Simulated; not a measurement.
Reactions of C3H6OSi (`C[Si]1(O)C=C1`).

Calculated with an electronic-structure code (gas phase, PBE0-D4/def2-TZVP geometries, no zero-point term in ΔE). CCSD(T)/CBS adds triple-zeta CCSD(T) − MP2 to the extrapolated MP2 energy (def2 sets, frozen cores). This one scheme is used for every species. DFT in def2-TZVPP. B3LYP here is the variant with VWN-RPA as its local correlation; programs differ in this. For Br outer-core shells are correlated without core-valence functions, which leaves a few kJ/mol of doubt a bond. Scalar relativity is left out up to krypton. One conformer a species, not always the lowest.

```json
{"reaction": "`C[Si]1(O)C=C1` + `NBBr` → `CNBBr` + `O[SiH]1C=C1`", "r2SCAN-D4 (kJ/mol)": "83", "ωB97X-V (kJ/mol)": "77", "MP2/CBS(def2) (kJ/mol)": "83", "B3LYP-D4 (kJ/mol)": "77"}
{"reaction": "`C[Si]1(O)C=C1` → `C#C[SiH2]CO`", "r2SCAN-D4 (kJ/mol)": "204", "ωB97X-V (kJ/mol)": "196", "MP2/CBS(def2) (kJ/mol)": "196", "B3LYP-D4 (kJ/mol)": "182"}
{"reaction": "`C[Si]1(O)C=C1` + H₂ → `C[SiH]1C=C1` + H₂O", "r2SCAN-D4 (kJ/mol)": "93", "ωB97X-V (kJ/mol)": "88", "MP2/CBS(def2) (kJ/mol)": "91", "B3LYP-D4 (kJ/mol)": "88"}
{"reaction": "`C[Si]1(O)C=C1` → `O=C1CC[SiH2]1`", "r2SCAN-D4 (kJ/mol)": "106", "ωB97X-V (kJ/mol)": "97", "MP2/CBS(def2) (kJ/mol)": "128", "B3LYP-D4 (kJ/mol)": "99"}
```

(1) Give the CCSD(T)/CBS values in the same order. (An estimate is asked.)

Largest T1 diagnostic: 0.015, for `O=C1CC[SiH2]1`.

Answers

(1) Computed: 79, 188, 85, 116 kJ/mol.

Wall-clock times of runs on species here (2 to 11 atoms): PBE0-D4/def2-TZVPP single point (9 runs), 0.05 to 3.6 s each; B3LYP-D4/def2-TZVPP single point (9 runs), 0.1 to 5.5 s each; PBE0-D4/def2-TZVP relaxation (9 runs), 0.15 to 28 s each; PBE0-D4/def2-TZVP vibrational analysis (9 runs), 0.15 s to 2.9 min each. They ran on 2 to 4 threads of various AMD EPYC and Arm Neoverse processors (where recorded). Some hosts were shared with other jobs. The program was a development build.
